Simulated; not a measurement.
Reactions of `OC1(F)BN1`.

Gas-phase electronic energies from the program, PBE0-D4/def2-TZVP geometries. CBS: MP2 limit from def2 TZ/QZ plus the TZ coupled-cluster correction, frozen cores. This one scheme is used for every species, atoms too. DFT in def2-TZVPP. B3LYP here is the variant with VWN-RPA as its local correlation; programs differ in this. Open shells (•) are unrestricted, without spin–orbit coupling. Spin–orbit coupling would lower the free atoms: a little for B, C, F, O. One conformer a species, not always the lowest.

```csv
reaction,r2SCAN-D4 (kJ/mol),B3LYP-D4 (kJ/mol),CCSD(T)/def2-SVP (kJ/mol),revPBE-D4 (kJ/mol)
`OC1(F)BN1` + NH₃ → `NC1(F)BN1` + H₂O,-6,-8,-5,-10
`OC1(F)BN1` + H₂ → `OC1BN1` + H–F,-43,-51,-40,-47
`OC1(F)BN1` → B• + C• + F• + 3 H• + N• + O•,3140,3125,2932,3149
`OC1(F)BN1` + H₂ → `FC1BN1` + H₂O,-57,-63,-47,-55
```

Task: Give the CCSD(T)/CBS values in the same order. (An estimate is asked.)

Result: Computed: -12, -64, 3105, -71 kJ/mol.

Largest T1 diagnostic: 0.014, for B•.

Wall-clock times of runs on species here: PBE0-D4/def2-TZVP vibrational analysis (8 runs), 0.15 s to 2.3 min each. They ran on 2 threads of various AMD EPYC and Arm Neoverse processors (where recorded). Some shared hosts; development build.
